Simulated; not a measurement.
Q: Ra4+, configuration [Hg] 6p2 7s2 (not the ground configuration). All-electron calculation, Dirac Kohn-Sham, PBE, spin-unpolarised, spherical densities, finite nucleus; open shells are shared between the two j in proportion to 2j + 1; Fermi nuclear charge, rms radius 5.7211 fm. Program: a radial shooting solver on a logarithmic mesh with Libxc functionals.

Spin-orbit splittings of the eigenvalues, e(l+1/2) - e(l-1/2), with zeta = 2 splitting/(2l+1) and mean radii in bohr:

| shell | occ. | splitting (eV) | zeta (eV) | <r> j=l-1/2 | <r> j=l+1/2 |
|---|---|---|---|---|---|
| 2p | 6 | 3075 | 2050 | 0.04921 | 0.05890 |
| 3p | 6 | 699.9 | 466.6 | 0.1480 | 0.1655 |
| 3d | 10 | 145.2 | 58.07 | 0.1431 | 0.1484 |
| 4p | 6 | 178.2 | 118.8 | 0.3429 | 0.3785 |
| 4d | 10 | 33.12 | 13.25 | 0.3778 | 0.3887 |
| 4f | 14 | 8.237 | 2.353 | 0.3848 | 0.3905 |
| 5p | 6 | 39.22 | 26.14 | 0.7671 | 0.8472 |
| 5d | 10 | 5.652 | 2.261 | 0.9697 | 0.9986 |
| 6p | 2 | 7.376 | 4.917 | 1.756 | 1.934 |
| 6d | 0 | ? | ? | 2.476 | 2.536 |
| 7p | 0 | 2.102 | 1.401 | 3.535 | 3.787 |

Estimate the 6d splitting.

A: 0.8586 eV (zeta = 0.3435 eV).

Timing: the run behind this needed 0.26 s (wall time) on one thread of Arm Neoverse N1. The host was shared, so the time is rough.
